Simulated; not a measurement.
Species: Ts. Configuration: [Rn] 5f14 6d10 7s1.5 7p5 7d0.5 (fractional occupations, a model configuration).

Calculated with a radial shooting solver on a logarithmic mesh with Libxc functionals: scalar-relativistic Kohn-Sham, BLYP, spin-polarised, spherical densities, finite nucleus; open shells are filled with parallel spins first (spin-orbit coupling, left out, can overturn this in heavy ions); Fermi nuclear charge, rms radius 6.13 fm (estimated from 0.836 A^(1/3) + 0.57 fm).

Energy parts (eV):
part                       energy
total                 -1439210.31
kinetic                1989136.85
electron-nucleus      -3910114.91
Hartree                 502042.00
exchange-correlation    -20274.26

Orbitals (lengths in bohr, moments of r in powers of bohr; r(max) is where P^2 peaks):
| orbital | occ. | eigenvalue (eV) | <r^2> | <1/r> | <r> | r(max) |
|---|---|---|---|---|---|---|
| 1s up | 1 | -217294.6 | 0.0001192 | 211.7 | 0.008966 | 0.004617 |
| 1s down | 1 | -217294.6 | 0.0001192 | 211.7 | 0.008966 | 0.004617 |
| 2s up | 1 | -45281.07 | 0.001723 | 49.91 | 0.03774 | 0.03127 |
| 2s down | 1 | -45281.06 | 0.001723 | 49.91 | 0.03774 | 0.03127 |
| 2p up | 3 | -32828.55 | 0.001900 | 33.38 | 0.03920 | 0.02996 |
| 2p down | 3 | -32828.53 | 0.001900 | 33.38 | 0.03920 | 0.02996 |
| 3s up | 1 | -12282.11 | 0.01134 | 17.51 | 0.09922 | 0.09150 |
| 3s down | 1 | -12282.09 | 0.01134 | 17.51 | 0.09922 | 0.09150 |
| 3p up | 3 | -8981.830 | 0.01422 | 13.09 | 0.1105 | 0.1018 |
| 3p down | 3 | -8981.813 | 0.01422 | 13.09 | 0.1105 | 0.1018 |
| 3d up | 5 | -7166.030 | 0.01228 | 11.66 | 0.1026 | 0.08482 |
| 3d down | 5 | -7166.014 | 0.01228 | 11.66 | 0.1026 | 0.08482 |
| 4s up | 1 | -3601.768 | 0.05058 | 7.610 | 0.2115 | 0.2033 |
| 4s down | 1 | -3601.746 | 0.05058 | 7.610 | 0.2115 | 0.2033 |
| 4p up | 3 | -2536.391 | 0.06629 | 5.985 | 0.2416 | 0.2319 |
| 4p down | 3 | -2536.367 | 0.06629 | 5.985 | 0.2416 | 0.2319 |
| 4d up | 5 | -1847.274 | 0.07173 | 5.322 | 0.2499 | 0.2351 |
| 4d down | 5 | -1847.248 | 0.07173 | 5.322 | 0.2499 | 0.2351 |
| 4f up | 7 | -1232.137 | 0.06408 | 4.944 | 0.2361 | 0.1973 |
| 4f down | 7 | -1232.112 | 0.06408 | 4.944 | 0.2361 | 0.1973 |
| 5s up | 1 | -988.5898 | 0.1918 | 3.623 | 0.4141 | 0.4030 |
| 5s down | 1 | -988.5512 | 0.1918 | 3.623 | 0.4141 | 0.4030 |
| 5p up | 3 | -629.6008 | 0.2641 | 2.892 | 0.4853 | 0.4683 |
| 5p down | 3 | -629.5613 | 0.2641 | 2.892 | 0.4853 | 0.4683 |
| 5d up | 5 | -373.9736 | 0.3346 | 2.477 | 0.5439 | 0.5136 |
| 5d down | 5 | -373.9235 | 0.3346 | 2.478 | 0.5439 | 0.5136 |
| 5f up | 7 | -143.5311 | 0.4508 | 2.067 | 0.6251 | 0.5554 |
| 5f down | 7 | -143.4681 | 0.4506 | 2.067 | 0.6251 | 0.5554 |
| 6s up | 1 | -209.5854 | 0.7503 | 1.695 | 0.8214 | 0.7830 |
| 6s down | 1 | -209.4950 | 0.7502 | 1.695 | 0.8213 | 0.7830 |
| 6p up | 3 | -106.5262 | 1.170 | 1.298 | 1.024 | 0.9536 |
| 6p down | 3 | -106.4032 | 1.168 | 1.299 | 1.023 | 0.9536 |
| 6d up | 5 | -34.5625 | 2.055 | 0.9631 | 1.346 | 1.179 |
| 6d down | 5 | -34.2462 | 2.039 | 0.9667 | 1.342 | 1.177 |
| 7s up | 1 | -27.8149 | 3.842 | 0.6987 | 1.855 | 1.670 |
| 7s down | 0.5 | -27.1581 | 3.830 | 0.7011 | 1.851 | 1.665 |
| 7p up | 3 | -8.7103 | 8.459 | 0.4612 | 2.731 | 2.322 |
| 7p down | 2 | -8.0556 | 8.713 | 0.4560 | 2.767 | 2.330 |
| 7d up | 0.5 | -0.3489 | 153.5 | 0.1220 | 11.08 | 8.654 |

The highest occupied level is 7d up at -0.349 eV. Spin moment in Bohr magnetons: 2. The density falls to 0.001 e/bohr^3 at r = 4.79 bohr. The spin density at the nucleus is 2451 e/bohr^3 (1s 4, 2s 4, 3s 2, 4s 0, 5s 2, 6s -1, 7s 2439). The electron density at the nucleus is 6.52e+07 e/bohr^3 (large components only).

The calculation behind this needed 0.41 s (wall time) on one thread (processor not recorded).
